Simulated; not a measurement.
Consider the substitution at a C–B bond: `BCOC` + CH₃SH → `COCSC` + BH₃.

Gas-phase electronic energies from the program, PBE0-D4/def2-TZVP geometries. CCSD(T)/CBS is the MP2 limit (def2-TZVPP, def2-QZVPP) plus CCSD(T) − MP2 in def2-TZVPP, frozen cores. This one scheme is used for every species. DFT in def2-TZVPP. One conformer a species, not always the lowest.

| species | CAM-B3LYP energy (Eh) |
| --- | --- |
| `BCOC` | -180.43170 |
| CH₃SH | -438.71374 |
| `COCSC` | -592.53740 |
| BH₃ | -26.59223 |

(1) Work out ΔE.

Largest T1 diagnostic among the species: 0.011.

## Answers

(1) ΔE = (-592.53740) + (-26.59223) − (-180.43170) − (-438.71374) = 0.01581 Eh = +41.5 kJ/mol. CCSD(T)/CBS gives +30.6 kJ/mol.

In def2-TZVPP, CCSD(T) changes the Hartree–Fock value by −8.5 kJ/mol (the triples alone add −3.6 kJ/mol) and MP2 changes it by −13.3 kJ/mol. Leaving LDA and LC-ωPBE aside and taking each functional with its dispersion term where it has one, the values, not all of them listed here, spread over 11.0 kJ/mol, from revPBE-D4 to B97M-V. The D4 term adds −8.6 kJ/mol with B3LYP and −4.8 kJ/mol with PBE0; it sums over pairs of atoms, weighted by their polarisabilities, and B3LYP, whose exchange is more repulsive, gets the larger term.

B3LYP here is the variant with VWN-RPA as its local correlation; programs differ in this.

Wall times of runs on species here (4 to 13 atoms): revPBE-D4/def2-TZVPP single point (4 runs), 0.3 to 2.5 s each; PBE0-D4/def2-TZVP vibrational analysis (4 runs), 3.5 s to 3.2 min each. They ran on 2 to 4 threads of Arm Neoverse V1 or Intel Xeon 6975P-C (where recorded). Some hosts were shared, and the program was a development build.
